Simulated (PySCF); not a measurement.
Isomers of C4H8FN3Si, mass 145.047 u with the commonest isotopes. Theory: PBE0/pcSseg-1 in PySCF (dipole) on a GFN2-xTB geometry, gas phase. One conformer each, none proved a minimum here; rigid rotors.

**Question.** Order these by rotational constant A, largest first.
A. `[CH3:1][NH:2][SiH2:3][n:4]1[cH:5][n:6][cH:7][c:8]1[F:9]` with C1–N2–Si3–N4 -178°, N2–Si3–N4–C5 64°
B. `[CH3:1][SiH:2]([CH3:3])[n:4]1[n:5][cH:6][c:7]([F:8])[n:9]1` with C1–Si2–N4–N5 -49°
C. `[N:1]#[C:2][Si@@H:3]1[NH:4][CH2:5][C@H:6]([CH2:7][F:8])[NH:9]1` with C5–C6–C7–F8 179°, C2–Si3–N4–C5 -134°, Si3–N4–C5–C6 31°, N4–C5–C6–C7 84°, C5–C6–N9–Si3 28°

**Answer.** B (2877 MHz), A (2780 MHz), C (1903 MHz).

**Question.** Order these by dipole moment, largest first.
A. `[N:1]#[C:2][Si@@H:3]1[NH:4][CH2:5][C@H:6]([CH2:7][F:8])[NH:9]1` with C5–C6–C7–F8 179°, C2–Si3–N4–C5 -134°, Si3–N4–C5–C6 31°, N4–C5–C6–C7 84°, C5–C6–N9–Si3 28°
B. `[CH3:1][SiH:2]([CH3:3])[n:4]1[n:5][cH:6][c:7]([F:8])[n:9]1` with C1–Si2–N4–N5 -49°
C. `[CH3:1][NH:2][SiH2:3][n:4]1[cH:5][n:6][cH:7][c:8]1[F:9]` with C1–N2–Si3–N4 -178°, N2–Si3–N4–C5 64°

**Answer.** A (4.77 D), C (4.17 D), B (2.17 D).

**Question.** Order these by out-of-plane moment Σ m c² = (Ia + Ib − Ic)/2, smallest first.
A. `[N:1]#[C:2][Si@@H:3]1[NH:4][CH2:5][C@H:6]([CH2:7][F:8])[NH:9]1` with C5–C6–C7–F8 179°, C2–Si3–N4–C5 -134°, Si3–N4–C5–C6 31°, N4–C5–C6–C7 84°, C5–C6–N9–Si3 28°
B. `[CH3:1][NH:2][SiH2:3][n:4]1[cH:5][n:6][cH:7][c:8]1[F:9]` with C1–N2–Si3–N4 -178°, N2–Si3–N4–C5 64°
C. `[CH3:1][SiH:2]([CH3:3])[n:4]1[n:5][cH:6][c:7]([F:8])[n:9]1` with C1–Si2–N4–N5 -49°

**Answer.** C (22.65 u·Å²), B (32.09 u·Å²), A (65.51 u·Å²).

| SMILES | point group | Ia (u·Å²) | Ib (u·Å²) | Ic (u·Å²) | κ | μa (D) | μb (D) | μc (D) |
| --- | --- | --- | --- | --- | --- | --- | --- | --- |
| N#C[Si@@H]1NC[C@H](CF)N1 | C1 | 265.58 | 477.32 | 611.88 | -0.57 | 2.16 | 4.25 | 0.09 |
| C[SiH](C)n1ncc(F)n1 | C1 | 175.64 | 585.07 | 715.41 | -0.86 | 2.11 | 0.43 | 0.26 |
| CN[SiH2]n1cncc1F | C1 | 181.82 | 586.72 | 704.35 | -0.86 | 4.16 | 0.25 | 0.26 |

Cost: 3 timed runs behind this (PBE0/pcSseg-1 NMR shielding; inputs of 17 atoms) needed 33 to 92 s of wall time each, on one thread of Arm Neoverse V1 or Intel Xeon at 2.5 GHz (where recorded). Some hosts were shared, so the times are rough.
